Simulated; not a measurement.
BH5NPS2. Total charge 0; spin multiplicity 1. The bonds changed during the relaxation, so this is another structure than the one it started from.

```xyz
10

B     0.269   -1.154   -0.762
P     1.291    0.454   -0.749
N     1.232    0.957    0.825
S    -0.984    0.236   -1.413
S    -1.973    0.929    0.244
H    -0.092   -1.648    0.270
H     0.469   -1.852   -1.717
H     0.759    0.428    1.541
H     1.388    1.925    1.055
H    -2.358   -0.275    0.707
```

Problem. What are the harmonic wavenumbers in cm⁻¹ at PBE0-D4/def2-TZVP (finite differences of forces, unscaled)? (An estimate is asked.)

Solution. Computed: 123, 155, 226, 249, 257, 298, 445, 477, 520, 530, 648, 720, 780, 879, 905, 922, 971, 1112, 1592, 2532, 2622, 2686, 3576, 3690.

Problem. Is this a minimum?

Solution. Yes, all 24 modes are real.

Problem. Give the ideal-gas thermochemistry at 298.15 K and 1 bar (rigid rotor, harmonic oscillator; point group C1, symmetry number 1).

Solution. Zero-point energy 161.0 kJ/mol; H(298) − E = 183.3 kJ/mol; entropy 354.7 J/(mol·K), of which translation 169.1, rotation 116.1, vibration 69.6; G(298) − E = 77.5 kJ/mol.

Problem. And at 400, 500, 600, 800 and 1000 K?

Solution. 
```
T (K)  H − E (kJ/mol)  S (J/mol/K)  G − E (kJ/mol)
  400           196.5        392.7            39.4
  500           211.1        425.3            -1.5
  600           226.9        454.1           -45.5
  800           261.2        503.3          -141.4
 1000           298.1        544.4          -246.3
```

Problem. Rotational constants (cm⁻¹)?

Solution. 0.1278, 0.06498, 0.05051.

Wall-clock times of runs on this molecule (10 atoms): PBE0-D4/def2-TZVP relaxation, 33 s; PBE0-D4/def2-TZVP vibrational analysis, 2.1 min. They ran on 4 threads of Arm Neoverse V2. The hosts were shared, and the program was a development build.
